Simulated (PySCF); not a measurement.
HPN (linear N≡P–H, the P-protonated isomer of protonated PN), charge +1, singlet, geometry from GFN2-xTB; M062X/def2-TZVP, ddCOSMO(dimethylsulfoxide) (PySCF).

The PySCF input:
```python
from pyscf import gto, scf, dft, solvent

mol = gto.M(
    atom='''
N    -0.00000000   -0.00000000   -1.07058932
P     0.00000000    0.00000000    0.38043654
H     0.00000000    0.00000000    1.78757714
''',
    basis='def2-tzvp',
    charge=1,
    verbose=4,
)

mf = dft.RKS(mol)
mf.xc = 'm062x'
mf = mf.ddCOSMO()
mf.with_solvent.eps = 46.826
mf.kernel()
```

Output, abridged:

```
PySCF version 2.14.0

[INPUT] verbose = 4
[INPUT] num. atoms = 3
[INPUT] num. electrons = 22
[INPUT] charge = 1
[INPUT] spin (= nelec alpha-beta = 2S) = 0
[INPUT] symmetry False subgroup None
[INPUT] Mole.unit = angstrom
[INPUT] Symbol           X                Y                Z      unit          X                Y                Z       unit  Magmom
[INPUT]  1 N      0.000000000000   0.000000000000  -1.070589320000 AA    0.000000000000   0.000000000000  -2.023120606684 Bohr   0.0
[INPUT]  2 P      0.000000000000   0.000000000000   0.380436540000 AA    0.000000000000   0.000000000000   0.718920868377 Bohr   0.0
[INPUT]  3 H      0.000000000000   0.000000000000   1.787577140000 AA    0.000000000000   0.000000000000   3.378031221133 Bohr   0.0

nuclear repulsion = 45.2296416684759
number of shells = 28
number of NR pGTOs = 117
number of NR cGTOs = 74
basis = def2-tzvp
ecp = {}

******** <class 'pyscf.solvent._attach_solvent.ddCOSMORKS'> ********
method = ddCOSMORKS
initial guess = minao
damping factor = 0
level_shift factor = 0
DIIS = <class 'pyscf.scf.diis.CDIIS'>
diis_start_cycle = 1
diis_space = 8
diis_damp = 0
SCF conv_tol = 1e-09
SCF conv_tol_grad = None
SCF max_cycles = 50
direct_scf = True
direct_scf_tol = 1e-13
XC library pyscf.dft.libxc version 7.1.2
    S. Lehtola, C. Steigemann, M. J. T. Oliveira, and M. A. L. Marques,  SoftwareX 7, 1–5 (2018)
XC functionals = m062x
    Y. Zhao and D. G. Truhlar,  Theor. Chem. Acc. 120, 215 (2008)
    Y. Zhao and D. G. Truhlar,  Theor. Chem. Acc. 120, 215 (2008)
radial grids:
    Treutler-Ahlrichs [JCP 102, 346 (1995); DOI:10.1063/1.469408] (M4) radial grids

becke partition: Becke, JCP 88, 2547 (1988); DOI:10.1063/1.454033
pruning grids: <function nwchem_prune>
grids dens level: 3
symmetrized grids: False
atomic radii adjust function: <function treutler_atomic_radii_adjust>
small_rho_cutoff = 0
******** <class 'pyscf.solvent.ddcosmo.ddCOSMO'> ********
lebedev_order = 17 (110 grids per sphere)
lmax = 6
eta = 0.1
eps = 46.826
frozen = False
equilibrium_solvation = False
radial grids:
    Treutler-Ahlrichs [JCP 102, 346 (1995); DOI:10.1063/1.469408] (M4) radial grids

becke partition: Becke, JCP 88, 2547 (1988); DOI:10.1063/1.454033
pruning grids: <function nwchem_prune>
grids dens level: 3
symmetrized grids: False
atomic radii adjust function: <function treutler_atomic_radii_adjust>
Set gradient conv threshold to 3.16228e-05
Initial guess from minao.
tot grids = 42896
tot grids = 42890
ddCOSMO E_diel = -6.29466268707689e-05
Solvent Energy = -6.29466268707689e-05
init E= -396.739036235838
  HOMO = -0.381396082351232  LUMO = -0.102926721333716  gap/eV = 7.57754
ddCOSMO E_diel = -0.156176378869486
Solvent Energy = -0.156176378869486
cycle= 1 E= -396.264700623852  delta_E= 0.474  |g|= 0.456  |ddm|= 1.67
  HOMO = -0.476780774526451  LUMO = -0.179597403628945  gap/eV = 8.08677
ddCOSMO E_diel = -0.104041412835904
Solvent Energy = -0.104041412835904
cycle= 2 E= -396.145278866208  delta_E= 0.119  |g|= 0.873  |ddm|= 0.969
  HOMO = -0.515413076185147  LUMO = -0.163151793161837  gap/eV = 9.58552
ddCOSMO E_diel = -0.128213581911061
Solvent Energy = -0.128213581911061
cycle= 3 E= -396.33065209567  delta_E= -0.185  |g|= 0.108  |ddm|= 0.574
  HOMO = -0.487727251437042  LUMO = -0.137387877045405  gap/eV = 9.53322
ddCOSMO E_diel = -0.125060691850735
Solvent Energy = -0.125060691850735
cycle= 4 E= -396.332972296338  delta_E= -0.00232  |g|= 0.0138  |ddm|= 0.0852
  HOMO = -0.488601840694036  LUMO = -0.13495266927199  gap/eV = 9.62328
ddCOSMO E_diel = -0.1254299235904
Solvent Energy = -0.1254299235904
cycle= 5 E= -396.33303386425  delta_E= -6.16e-05  |g|= 0.0027  |ddm|= 0.0202
  HOMO = -0.488362575372907  LUMO = -0.135065819829836  gap/eV = 9.61369
ddCOSMO E_diel = -0.125356133267982
Solvent Energy = -0.125356133267982
cycle= 6 E= -396.333039371157  delta_E= -5.51e-06  |g|= 0.00127  |ddm|= 0.00612
  HOMO = -0.488461365433425  LUMO = -0.135165033912323  gap/eV = 9.61368
ddCOSMO E_diel = -0.12539715002374
Solvent Energy = -0.12539715002374
cycle= 7 E= -396.333040487902  delta_E= -1.12e-06  |g|= 0.000157  |ddm|= 0.00292
  HOMO = -0.488453169300469  LUMO = -0.13516480852909  gap/eV = 9.61347
ddCOSMO E_diel = -0.125398227059333
Solvent Energy = -0.125398227059333
cycle= 8 E= -396.333040513114  delta_E= -2.52e-08  |g|= 2.58e-05  |ddm|= 0.00052
  HOMO = -0.488453964156274  LUMO = -0.135166789319137  gap/eV = 9.61343
ddCOSMO E_diel = -0.125398583320872
Solvent Energy = -0.125398583320872
cycle= 9 E= -396.333040513368  delta_E= -2.54e-10  |g|= 6.18e-06  |ddm|= 4.77e-05
  HOMO = -0.488453845691874  LUMO = -0.13516613450721  gap/eV = 9.61345
ddCOSMO E_diel = -0.125399214157421
Solvent Energy = -0.125399214157421
Extra cycle  E= -396.333040513352  delta_E= 1.58e-11  |g|= 1.03e-05  |ddm|= 9.53e-06
converged SCF energy = -396.333040513352
```
